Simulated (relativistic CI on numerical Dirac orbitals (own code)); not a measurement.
# What each ingredient does to the levels of Md II

Base calculation: Dirac-Coulomb-Breit CI, orbitals from a KLI potential per configuration, model QED, valence Slater integrals scaled by 0.85, P86 correlation energy added to each configuration.

Configurations in the expansion (outside the closed core [Rn]): 5f¹³7s, 5f¹⁴, 5f¹³7p, 5f¹³6d, 5f¹²7s², 5f¹³7d, 5f¹²7s6d, 5f¹²6d², 5f¹³8s, 5f¹²7s7p, 5f¹³8p, 5f¹³9s, 5f¹³6f, 5f¹³8d, 5f¹³9p, 5f¹³5g, 5f¹³7f, 5f¹³10s, 5f¹²7p², 5f¹³9d, 5f¹²7s8p, 5f¹²6d7d, 5f¹²7s8s, 5f¹²6f7p, 5f¹²7s9s, 5f¹²8s², 5f¹²7s8d, 5f¹¹7s7p8s, 5f¹²7s9p, 5f¹²7s5g, 5f¹²7s7d, 5f¹²7s10s, 5f¹²7d8s. Double excitations out of closed p, d and f shells are left out; levels of such configurations are missing from the list, as are those of other unlisted configurations, and high levels can miss mixing partners.

The lowest level and the first level of each name with at least 55 % of one term (blank where a level has no safe partner in the second run):

```tsv
Level	Base (cm⁻¹)	Shift (cm⁻¹)
5f¹³7s ³F°4	0.0	0.0
5f¹²7s² ³H6	10374.8	+230.4
5f¹⁴ ¹S0	11547.8	-558.3
5f¹²7s² ³F4	13970.1	+229.8
5f¹³7s ³F°2	15978.1	-0.8
5f¹³6d ³P°2	20861.3	-359.0
5f¹²7s6d ⁵F5	21257.7	-36.6
5f¹³6d ³H°6	24547.4	-362.9
5f¹²7s6d ⁵G6	25030.2	-42.2
5f¹²7s² ³H5	25572.1	+223.3
5f¹²7s6d ⁵K9	25935.1	-35.6
5f¹³6d ³D°3	26057.9	-358.3
5f¹³6d ³F°4	27184.4	-354.1
5f¹²7s6d ⁵H7	27814.1	-42.6
```

For a near-neutral ion this model can misplace configurations by up to about 10,000 cm⁻¹ (more where the count of f electrons changes) and terms by 10 to 25 % of their spread. Rates follow the energies as ν³ (E1, M1) or ν⁵ (E2), so they and the lifetimes can be off by large factors. The fine structure of a lone outer electron comes out too small, for d and f at times inverted, and misplaced configurations move strength between like terms.

Q: One thing was changed in a second run, which moved the levels as shown. Which?
A. Slater integrals left unscaled
B. Breit term removed
C. self-excluded LDA correlation estimate
D. configuration mixing switched off
E. QED terms removed

A: C. Self-excluded LDA correlation estimate. A correlation estimate moves all levels of a configuration together before mixing; mixed levels move by a weighted share.

LS names give the leading component of a level, which can be under half, so a name can repeat, a term be missing and a line seem to break the LS rules.

Two timed runs behind this needed 19 s of wall time each, on one thread of Intel Xeon Platinum 8259CL (Skylake/Cascade Lake). The hosts were shared with other jobs, which can slow a run.
